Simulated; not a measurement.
Results of a calculation; reference values are marked as such.
Excited configurations of Pa2+: one electron is placed in a higher orbital outside [Rn] 5f2. The ground configuration is [Rn] 5f2 6d1. Code: a radial shooting solver on a logarithmic mesh with Libxc functionals. Model: Dirac Kohn-Sham, LDA (Slater exchange, Perdew-Wang correlation), spin-unpolarised, spherical densities, finite nucleus; open shells fill j = l - 1/2 first; Fermi nuclear charge, rms radius 5.6995 fm. Excitation = E - E(ground); binding = E(ion) - E, where the ion is the core of charge +3; n* = 3/sqrt(2 binding) in atomic units, and the quantum defect is n - n*.

| outer orbital | excitation (eV) | binding (eV) | n* | quantum defect | eigenvalue (eV) | <r> (bohr) |
|---|---|---|---|---|---|---|
| 6f5/2 | 10.725 | 7.686 | 3.991 | 2.009 | -6.147 | 6.012 |
| 7s1/2 | -0.177 | 18.588 | 2.567 | 4.433 | -15.654 | 3.523 |
| 7p1/2 | 3.711 | 14.701 | 2.886 | 4.114 | -12.271 | 4.099 |
| 7d3/2 | 9.505 | 8.907 | 3.708 | 3.292 | -7.444 | 6.201 |
| 7f5/2 | 13.330 | 5.081 | 4.909 | 2.091 | -4.233 | 10.37 |

The Delta-SCF ionisation energy is 18.411 eV (NIST Atomic Spectra Database: 18.6 eV, semi-empirical). Self-interaction in the functional shifts the binding energies and quantum defects, so they are the method's values and not measured ones. Spin polarisation and multiplet splitting are left out, so open shells lie too high by an amount that depends on their filling. A negative excitation energy means that this level of theory puts the configuration below the NIST ground configuration.

Beside tabulated values, note that spin-unpolarised runs miss the spin-polarisation part of the exchange energy of open shells.

Run times: 7 timed runs behind this needed 0.2 to 0.24 s of wall time each (median 0.22 s), on one thread (processor not recorded).
